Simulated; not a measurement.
Reaction (formal exchange of groups at a Zr–F bond): `CC[O][Zr]([OH])([F])[Cl]` + `C#COC` → `CC[O][Zr]([OH])([Cl])[O]C` + `C#CF`

Isolated molecules relaxed with PBE0-D4/def2-TZVP; ΔE leaves out vibrations. CCSD(T)/CBS adds triple-zeta CCSD(T) − MP2 to the extrapolated MP2 energy (def2 sets, frozen cores). This one scheme is used for every species. DFT in def2-TZVPP. B3LYP here is the variant with VWN-RPA as its local correlation; programs differ in this. def2 core potentials past Kr. For Zr outer-core shells are correlated without core-valence functions, which leaves a few kJ/mol of doubt a bond. Each species was taken in one conformer, which may not be the lowest.

| level | ΔE (kJ/mol) | difference from CCSD(T)/CBS |
| --- | --- | --- |
| PBE-D4 | 99.6 | 4.0 |
| BLYP-D4 | 98.8 | 3.2 |
| r2SCAN-D4 | 103.4 | 7.8 |
| B97M-V | 100.7 | 5.1 |
| PBE0-D4 | 99.1 | 3.5 |
| B3LYP-D4 | 98.2 | 2.6 |
| CAM-B3LYP-D4 | 98.6 | 3.0 |
| ωB97M-V | 98.9 | 3.3 |
| B2PLYP | 99.4 | 3.8 |
| PBE | 101.7 | 6.1 |
| BLYP | 101.8 | 6.2 |
| B3LYP | 101.2 | 5.6 |
| CAM-B3LYP | 101.0 | 5.4 |
| HF/def2-TZVPP | 101.2 | 5.6 |
| CCSD/def2-TZVPP | 92.9 | -2.7 |
| SCS-MP2/def2-QZVPP | 96.7 | 1.1 |
| CCSD(T)/CBS | 95.6 | 0 |

Largest T1 diagnostic among the species: 0.016.

At CCSD(T), def2-SVP lies −10.2 kJ/mol from the extrapolated value and def2-TZVPP −3.0 kJ/mol. In def2-TZVPP, CCSD(T) changes the Hartree–Fock value by −8.6 kJ/mol (the triples alone add −0.3 kJ/mol) and MP2 changes it by −5.7 kJ/mol. Leaving LDA and LC-ωPBE aside and taking each functional with its dispersion term where it has one, the values, not all of them listed here, spread over 5.5 kJ/mol, from BHLYP-D4 to r2SCAN-D4. LDA lies −5.1 kJ/mol from PBE without D4.

CCSD(T)/CBS has its own doubt, a few kJ/mol and more with outer-core shells, so smaller differences from it don't rank the levels.

Wall-clock times of runs on species here (4 to 17 atoms): BLYP-D4/def2-TZVPP single point (4 runs), 1.8 to 2.6 s each on 2 threads, plus one NVIDIA H100 GPU for 2 of the runs; PBE0-D4/def2-TZVP relaxation (4 runs), 7 s to 2 min each on 2 threads, plus one NVIDIA H100 GPU for 2 of the runs. The processor was AMD EPYC 7R13 (where recorded). Some hosts and some GPUs were shared, so the times are rough. The program was a development build.
